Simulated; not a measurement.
All-electron atom: Fm IV in [Rn] 5f11 (the NIST ground configuration).

Method: Dirac Kohn-Sham, PBEsol, spin-unpolarised, spherical densities, finite nucleus; open shells fill j = l - 1/2 first; Fermi nuclear charge, rms radius 5.89 fm (estimated from 0.836 A^(1/3) + 0.57 fm); computed with a radial shooting solver on a logarithmic mesh with Libxc functionals.

Energy parts (hartree):
| part | energy |
|---|---|
| total | -34871.4175 |
| kinetic | 44872.8367 |
| electron-nucleus | -91942.9061 |
| Hartree | 12750.3973 |
| exchange-correlation | -551.7454 |

Orbitals (lengths in bohr, moments of r in powers of bohr; <r^-3> diverges for s and p1/2):
| orbital | occ. | eigenvalue (hartree) | <r^-3> | <1/r> | <r> | <r^2> |
|---|---|---|---|---|---|---|
| 1s1/2 | 2 | -5222.934 | - | 143.4 | 0.01201 | 0.0002053 |
| 2s1/2 | 2 | -1008.700 | - | 37.01 | 0.04949 | 0.002979 |
| 2p1/2 | 2 | -977.1907 | - | 37.09 | 0.03951 | 0.002005 |
| 2p3/2 | 4 | -762.4600 | 48040 | 25.12 | 0.05089 | 0.003160 |
| 3s1/2 | 2 | -261.9916 | - | 13.32 | 0.1294 | 0.01935 |
| 3p1/2 | 2 | -247.2107 | - | 13.25 | 0.1209 | 0.01719 |
| 3p3/2 | 4 | -196.6670 | 12370 | 10.07 | 0.1412 | 0.02321 |
| 3d3/2 | 4 | -173.3247 | 2220 | 9.976 | 0.1211 | 0.01723 |
| 3d5/2 | 6 | -163.6090 | 1619 | 9.396 | 0.1270 | 0.01880 |
| 4s1/2 | 2 | -70.61709 | - | 5.716 | 0.2793 | 0.08823 |
| 4p1/2 | 2 | -63.71008 | - | 5.614 | 0.2760 | 0.08692 |
| 4p3/2 | 4 | -49.98584 | 3417 | 4.523 | 0.3148 | 0.1126 |
| 4d3/2 | 4 | -39.05593 | 586.5 | 4.351 | 0.3085 | 0.1096 |
| 4d5/2 | 6 | -36.61877 | 414.8 | 4.146 | 0.3196 | 0.1174 |
| 4f5/2 | 6 | -22.21100 | 107.6 | 3.908 | 0.3022 | 0.1062 |
| 4f7/2 | 8 | -21.53400 | 99.50 | 3.831 | 0.3075 | 0.1098 |
| 5s1/2 | 2 | -17.05163 | - | 2.598 | 0.5674 | 0.3602 |
| 5p1/2 | 2 | -14.18850 | - | 2.488 | 0.5840 | 0.3833 |
| 5p3/2 | 4 | -10.62447 | 881.6 | 2.069 | 0.6655 | 0.4973 |
| 5d3/2 | 4 | -6.42578 | 129.9 | 1.850 | 0.7270 | 0.6004 |
| 5d5/2 | 6 | -5.89779 | 90.00 | 1.767 | 0.7548 | 0.6472 |
| 6s1/2 | 2 | -3.26057 | - | 1.087 | 1.242 | 1.724 |
| 6p1/2 | 2 | -2.39369 | - | 0.9711 | 1.372 | 2.114 |
| 6p3/2 | 4 | -1.81684 | 133.8 | 0.7959 | 1.619 | 2.943 |
| 5f5/2 | 6 | -1.30746 | 12.80 | 1.266 | 1.049 | 1.331 |
| 5f7/2 | 5 | -1.23098 | 11.46 | 1.229 | 1.081 | 1.417 |

The highest occupied level is 5f7/2 at -33.497 eV. The density falls to 0.001 e/bohr^3 at r = 3.32 bohr. For comparison, the ionisation energy in NIST's Atomic Spectra Database is 39.3 eV (semi-empirical). In exact Kohn-Sham theory the highest level is minus the ionisation energy, but local and semilocal functionals leave it too shallow, through self-interaction and a potential that decays too fast; potentials with the right tail come closer.

Beside tabulated values, note that spin-unpolarised runs miss the spin-polarisation part of the exchange energy of open shells.

Time and hardware: the calculation behind this took 0.18 s on one thread (processor not recorded).
